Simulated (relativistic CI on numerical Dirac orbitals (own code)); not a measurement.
Radial parameters of Og⁶⁹⁺

Method of calculation: Dirac-Coulomb-Breit CI, separate exchange-only KLI orbitals for each configuration, a model potential for QED, unscaled Slater integrals (own radial code, finite nucleus).

Slater integrals F^k, G^k are unscaled and averaged over j, outside the closed core [Ar] 3d10; ζ comes from projecting the Hamiltonian with its Breit term on Σ l·s of the shell.

- 4s²4p⁶4d¹⁰4f³: F^2(4f,4f) = 517180, F^4(4f,4f) = 340570, F^6(4f,4f) = 250230, ζ(4f) = 137480 cm⁻¹; <r>(4f) = 0.2076, <r^2>(4f) = 0.04868 (bohr units).
- 4s²4p⁶4d⁹4f⁴: ζ(4d) = 607000, F^2(4f,4f) = 516600, F^4(4f,4f) = 340160, F^6(4f,4f) = 249930, F^2(4d,4f) = 442620, F^4(4d,4f) = 286200, G^1(4d,4f) = 426310, G^3(4d,4f) = 301440, G^5(4d,4f) = 223760, ζ(4f) = 136830 cm⁻¹; <r>(4d) = 0.2265, <r^2>(4d) = 0.05893, <r>(4f) = 0.2078, <r^2>(4f) = 0.04877 (bohr units).
- 4s²4p⁶4d¹⁰4f²5s: F^2(4f,4f) = 519360, F^4(4f,4f) = 342080, F^6(4f,4f) = 251370, ζ(4f) = 138890, G^3(4f,5s) = 74747 cm⁻¹; <r>(4f) = 0.2068, <r^2>(4f) = 0.04832, <r>(5s) = 0.3512, <r^2>(5s) = 0.1384 (bohr units).

Averages of the first 10 configurations, taken without configuration mixing, which lowers the lowest level and can move excited configurations by several eV; other configurations of the list can lie among them:

```
   Configuration  Parity  States  Average energy above the lowest level (eV)
   4s²4p⁶4d¹⁰4f³     odd     364                                       115.2
    4s²4p⁶4d⁹4f⁴    even   10010                                       676.3
 4s²4p⁶4d¹⁰4f²5s    even     182                                       914.9
   4s²4p⁵4d¹⁰4f⁴     odd    6006                                      1581.8
 4s²4p⁶4d¹⁰4f5s²     odd      14                                      1735.3
 4s²4p⁶4d¹⁰4f²5p     odd     546                                      1366.7
  4s²4p⁶4d⁹4f³5s     odd    7280                                      1469.9
    4s4p⁶4d¹⁰4f⁴    even    2002                                      2626.5
4s²4p⁶4d¹⁰4f5s5p    even     168                                      2182.2
 4s²4p⁶4d⁹4f²5s²    even     910                                      2284.4
```

Run time: the calculation behind this needed 2.2 s on one thread (processor not recorded).
